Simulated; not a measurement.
Total energies of Cu(amdMe)(C2H4) (C₆H₁₃CuN₂) from the program at PBE-D4/def2-TZVP, gas phase (1 Eh = 27.2114 eV = 2625.5 kJ/mol). The reference geometry is relaxed at PBE-D4/def2-SVP.

```
                 state   geometry  energy (Eh)
      charge 0 singlet  reference  -1985.95816
      charge 1 doublet  reference  -1985.70954
     charge -1 doublet  reference  -1985.91965
free Cu atom (doublet)          –  -1640.24447
 free N atom (quartet)          –    -54.53214
 free C atom (triplet)          –    -37.79597
 free H atom (doublet)          –     -0.49962
```

(1) Work out the vertical ionisation energy to the doublet.

(2) Work out the vertical electron affinity, to the doublet.

(3) Give the fundamental gap IE − EA, the Mulliken electronegativity (IE + EA)/2 and the hardness (IE − EA)/2.

(4) What is the binding energy per atom against free atoms?

(1) E(charge 1 doublet) − E(charge 0 singlet) = -1985.70954 − (-1985.95816) = 0.24862 Eh = 6.77 eV. For comparison, −ε of the highest occupied level is 4.08 eV at this level, 2.69 eV less.

(2) E(charge 0 singlet) − E(charge -1 doublet) = -1985.95816 − (-1985.91965) = -0.03851 Eh = -1.05 eV; negative, so the extra electron isn't bound. The basis lacks diffuse functions, which makes affinities too small.

(3) From the values in Eh: IE − EA = 0.24862 − (-0.03851) = 0.28713 Eh = 7.81 eV; (IE + EA)/2 = 2.86 eV; (IE − EA)/2 = 3.91 eV. The HOMO–LUMO gap of the same run is 2.62 eV, 5.19 eV smaller than the fundamental gap.

(4) Atoms: 1 × (-1640.24447) + 2 × (-54.53214) + 6 × (-37.79597) + 13 × (-0.49962) = -1982.57963 Eh. Binding: -1982.57963 − (-1985.95816) = 3.37853 Eh = 91.93 eV, or 4.18 eV for each of 22 atoms (no zero-point energy, no counterpoise term).

The restricted singlet is unstable towards broken spin symmetry in Hartree–Fock (as tested in another run); at PBE-D4/def2-TZVP this wasn't settled. At PBE-D4/def2-TZVP the highest occupied level of the charge -1 doublet lies above zero (up to 3.10 eV). By energy differences it is unbound by 1.05 eV (vertical, to the charge 0 singlet, at PBE-D4/def2-TZVP) and held by the finite basis. At PBE-D4/def2-TZVP the gap within one spin of the charge -1 doublet nearly closes, so an electron or hole may be smeared out by delocalisation error.

Run times: 3 timed runs behind this (PBE-D4/def2-TZVP single point; inputs of 22 atoms) took 2.6 to 6 s of wall time each, on one NVIDIA H100 GPU, with 2 threads of AMD EPYC 7R13. Launch command: `dft run in.yaml --threads 2 --pin off --events-out ev --progress --plain --max-ram 22528MiB --backend cuda --devices 0, --max-vram 18GiB`. The hosts and some GPUs were shared, and the program was a development build.
